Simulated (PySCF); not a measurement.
## Correlation energy of Bi⁻ (bismuth, charge -1)

[Xe] 4f14 5d10 6s2 6p4, high-spin 3P determinant. Calculation: PySCF 2.14, in aug-cc-pVQZ-PP with ECP60MDF; a scalar-relativistic core potential. Frozen: 5s2 5p6 5d10; 6 electrons correlated.

```csv
level,correlation energy (mhartree)
CCSD,-96.19
(T),-4.34
CCSD(T),-100.53
```

Diagnostics: T1 = 0.015, D1 = 0.0376, largest double amplitude 0.036.

Is a single reference adequate?

Yes, within this model without spin-orbit coupling: T1 lies below 0.03 and no double amplitude reaches 0.07.

Spin-orbit coupling is strong in this species, so the high-spin LS determinant is a model state.
